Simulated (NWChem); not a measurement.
System: BH₂OCl₂F; SMILES of its parts FB(Cl)Cl.O

NWChem printed, in part:

```
             Northwest Computational Chemistry Package (NWChem) 7.3.0
             --------------------------------------------------------

 C1  symmetry detected

                             Geometry "geometry" -> ""
                             -------------------------

 Output coordinates in angstroms (scale by  1.889725989 to convert to a.u.)

  No.       Tag          Charge          X              Y              Z
 ---- ---------------- ---------- -------------- -------------- --------------
    1 B                    5.0000     0.22297193     0.03971053     0.18299416
    2 F                    9.0000     1.11256461     0.03262165     1.20237532
    3 Cl                  17.0000    -0.67570408     1.57577112    -0.04581503
    4 Cl                  17.0000    -0.75588324    -1.49710257     0.03039482
    5 O                    8.0000     1.24410951    -0.09785803    -1.14748126
    6 H                    1.0000     1.10206428    -1.00042924    -1.48118218
    7 H                    1.0000     2.15410292    -0.04621937    -0.81317276

 Effective nuclear repulsion energy (a.u.)     285.6107724206

                                 NWChem DFT Module
                                 -----------------

 Summary of "ao basis" -> "ao basis" (spherical)
 ------------------------------------------------------------------------------
       Tag                 Description            Shells   Functions and Types
 ---------------- ------------------------------  ------  ---------------------
 B                           6-31g*                  6       14   3s2p1d
 F                           6-31g*                  6       14   3s2p1d
 Cl                          6-31g*                  8       18   4s3p1d
 O                           6-31g*                  6       14   3s2p1d
 H                           6-31g*                  2        2   2s

            General Information
            -------------------
          SCF calculation type: DFT
          Wavefunction type:  closed shell.
          No. of atoms     :     7
          No. of electrons :    58
           Alpha electrons :    29
            Beta electrons :    29
          Charge           :     0
          Spin multiplicity:     1
          Use of symmetry is: off; symmetry adaption is: off
          Maximum number of iterations: 150
          AO basis - number of functions:    82
                     number of shells:    38
          Convergence on energy requested:  1.00D-06
          Convergence on density requested:  1.00D-05
          Convergence on gradient requested:  5.00D-04

              XC Information
              --------------
                        M06-L Method XC Functional
                         M06-L Exchange Functional  1.000
                       M06-L Correlation Potential  1.000

             Grid Information
             ----------------
          Grid used for XC integration:  xcoarse
          Radial quadrature: Mura-Knowles
          Angular quadrature: Lebedev.
          Tag              B.-S. Rad. Rad. Pts. Rad. Cut. Ang. Pts.
          ---              ---------- --------- --------- ---------
          B                   0.85       21           7.0       194
          F                   0.50       21           7.0       194
          Cl                  1.00       42           8.0       194
          O                   0.60       21           8.0       194
          H                   0.35       21           9.0       194
          Grid pruning is: on
          Number of quadrature shells:   189
          Spatial weights used:  Erf1

      Superposition of Atomic Density Guess
      -------------------------------------

 Sum of atomic energies:       -1118.55040326

      Non-variational initial energy
      ------------------------------

 Total energy =   -1119.948584
 1-e energy   =   -2115.125892
 2-e energy   =     709.566535
 HOMO         =      -0.411284
 LUMO         =       0.108723

     ---------------------------------------------
      Total Density - Mulliken Population Analysis
     ---------------------------------------------

    Atom       Charge   Shell Charges
 -----------   ------   -------------------------------------------------------
    1 B    5     3.95   2.00  0.49  0.84  0.24  0.27  0.12
    2 F    9     9.52   2.00  0.95  3.47  0.99  2.10  0.01
    3 Cl  17    17.38   2.00  2.00  5.98  1.38  3.74  0.55  1.73  0.01
    4 Cl  17    17.41   2.00  2.00  5.98  1.38  3.74  0.55  1.75  0.01
    5 O    8     8.85   2.00  0.91  3.01  0.91  2.00  0.02
    6 H    1     0.44   0.34  0.10
    7 H    1     0.45   0.34  0.10

[...]

                         DFT ENERGY GRADIENTS

    atom               coordinates                        gradient
                 x          y          z           x          y          z
   1 B       0.421356   0.075042   0.345809    0.001336  -0.002565  -0.005509
   2 F       2.102442   0.061646   2.272160   -0.000701  -0.000407  -0.000772
   3 Cl     -1.276896   2.977776  -0.086578   -0.000136   0.000284   0.000843
   4 Cl     -1.428412  -2.829114   0.057438    0.002265   0.002100   0.000060
   5 O       2.351026  -0.184925  -2.168425   -0.002174   0.002002   0.003936
   6 H       2.082600  -1.890537  -2.799028   -0.002753  -0.002234   0.000857
   7 H       4.070664  -0.087342  -1.536674    0.002163   0.000820   0.000584
```

Level: M06-L/6-31G* (spherical d). Structure relaxed at the PBE0/def2-SVP level.

Task: Write an input that gives this output.

Result: This is not unique; one that fits is the input that was run:
```
start job
memory heap 200 mb stack 900 mb global 1100 mb
geometry units angstroms noautoz
  B      0.211647     0.034637     0.183883
  F      1.019277    -0.003523     1.268706
  Cl    -0.655582     1.583440    -0.077990
  Cl    -0.763304    -1.489536    -0.079946
  O      1.332064    -0.081768    -1.066288
  H      1.209956    -0.975227    -1.430964
  H      2.213677    -0.045841    -0.661338
end
basis spherical
  B library 6-31g*
  F library 6-31g*
  Cl library 6-31g*
  O library 6-31g*
  H library 6-31g*
end
dft
  xc m06-l
  grid xcoarse
  iterations 150
  mulliken
end
task dft gradient
```
